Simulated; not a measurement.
The gradient vanishes at this geometry of GaBr2 (point group C2v).

```xyz
3

Ga     1.1436     0.5460     0.3872
Br    -0.7956     0.8759    -1.1526
Br    -0.3480    -1.4219     0.7655
```
Charge 0, spin multiplicity 4.

**Question.** Is this stationary point a minimum or a saddle point for B3LYP (VWN5)/def2-TZVP, unrestricted? Give the evidence from the Hessian.

**Answer.** Minimum. Harmonic wavenumbers (cm⁻¹): 111, 163, 223. At this level the state lies 100.2 kcal/mol above the end found at multiplicity 2. At this point <S²> = 3.76.
